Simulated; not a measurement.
Two members of one family (Series AlEt2X), computed with an electronic-structure code in the gas phase. The two geometries come from different levels. Binding counts from free atoms in the multiplicity of their measured ground term, without zero-point energy. A dash marks a value that wasn't run or was left out as unsound. The structures are stationary points that may keep the symmetry of their start. Remarks come from the PBE and PBE0 runs and from stability tests at other levels; not every state was tested. HOMO above LUMO (over both spins in singlets and doublets, within one spin in higher multiplets; at PBE or PBE0), or a gap under 0.15 eV within one spin, warns that the state may not be the lowest or that an electron is smeared out.

First: AlEt2(SiH3) (singlet, charge 0, PBE-D4/def2-SVP geometry).

```xyz
19

Al   -0.014    0.132    0.107
C     1.740    0.599    0.902
C     2.876   -0.419    0.715
H     1.577    0.816    1.984
H     2.029    1.588    0.474
H     3.835   -0.078    1.162
H     2.635   -1.399    1.179
H     3.074   -0.623   -0.360
C    -1.610    1.258    0.444
C    -2.857    0.993   -0.414
H    -1.294    2.325    0.369
H    -1.851    1.128    1.528
H    -3.714    1.641   -0.133
H    -2.660    1.170   -1.493
H    -3.203   -0.059   -0.329
Si   -0.141   -1.907   -1.292
H     0.816   -1.830   -2.462
H    -1.506   -2.199   -1.870
H     0.267   -3.137   -0.511
```

| level | HOMO (eV) | LUMO (eV) | gap (eV) | vertical triplet (eV) | binding per atom (eV) |
| --- | --- | --- | --- | --- | --- |
| PBE-D4/def2-SVP | -5.87 | -2.12 | 3.75 | – | 3.74 |
| PBE-D4/def2-TZVP | -5.90 | -2.19 | 3.71 | 3.36 | 3.71 |
| r2SCAN-D4/def2-TZVP | -6.13 | -1.97 | 4.16 | 3.40 | 3.69 |
| PBE0-D4/def2-SVP | -7.00 | -1.40 | 5.60 | – | 3.71 |
| PBE0-D4/def2-TZVP | -6.98 | -1.43 | 5.55 | 3.59 | 3.69 |

Second: AlEt2Me (singlet, charge 0, PBE0-D4/def2-SVP geometry).

```xyz
19

Al   -0.070    0.193   -0.358
C    -1.466   -1.066    0.247
C    -2.531   -0.408    1.135
H    -0.989   -1.895    0.801
H    -1.955   -1.530   -0.629
H    -3.297   -1.124    1.477
H    -2.094    0.040    2.044
H    -3.068    0.399    0.609
C     1.538    0.489    0.750
C     2.756   -0.322    0.288
H     1.308    0.242    1.802
H     1.794    1.565    0.744
H     3.646   -0.143    0.915
H     2.566   -1.410    0.319
H     3.047   -0.078   -0.748
C    -0.269    1.130   -2.073
H     0.140    0.510   -2.893
H     0.270    2.091   -2.105
H    -1.325    1.319   -2.327
```

**Question.** Estimate the same table for the second.

**Answer.** 
```json
{"level": "PBE-D4/def2-SVP", "HOMO (eV)": "-5.59", "LUMO (eV)": "-1.26", "gap (eV)": "4.32", "vertical triplet (eV)": "–", "binding per atom (eV)": "3.96"}
{"level": "PBE-D4/def2-TZVP", "HOMO (eV)": "-5.66", "LUMO (eV)": "-1.35", "gap (eV)": "4.31", "vertical triplet (eV)": "–", "binding per atom (eV)": "3.94"}
{"level": "r2SCAN-D4/def2-TZVP", "HOMO (eV)": "-5.89", "LUMO (eV)": "-1.03", "gap (eV)": "4.86", "vertical triplet (eV)": "4.31", "binding per atom (eV)": "3.90"}
{"level": "PBE0-D4/def2-SVP", "HOMO (eV)": "-6.86", "LUMO (eV)": "-0.49", "gap (eV)": "6.38", "vertical triplet (eV)": "–", "binding per atom (eV)": "3.94"}
{"level": "PBE0-D4/def2-TZVP", "HOMO (eV)": "-6.89", "LUMO (eV)": "-0.56", "gap (eV)": "6.32", "vertical triplet (eV)": "4.57", "binding per atom (eV)": "3.91"}
```

Remarks: gap within one spin near zero at PBE or PBE0 (triplet), HOMO above LUMO (triplet).

Wall-clock times with 19 atoms in the input: PBE-D4/def2-SVP single point (2 runs), 5.5 to 11 s each; PBE0-D4/def2-SVP single point (2 runs), 4.1 to 15 s each; PBE0-D4/def2-TZVP single point (6 runs), 8.5 to 17 s each; r2SCAN-D4/def2-TZVP single point (4 runs), 10 to 14 s each; PBE-D4/def2-TZVP single point (3 runs), 7 to 16 s each; PBE0-D4/def2-SVP relaxation, 16 s; PBE-D4/def2-SVP relaxation, 74 s. They ran on one NVIDIA H100 GPU, with 2 threads of AMD EPYC 7R13. Launch command: `dft run in.yaml --threads 2 --pin off --events-out ev --progress --plain --max-ram 32768MiB --backend cuda --devices 0, --max-vram 18GiB`. This isn't a like-for-like benchmark. The hosts and some GPUs were shared with other jobs. The program was a development build.
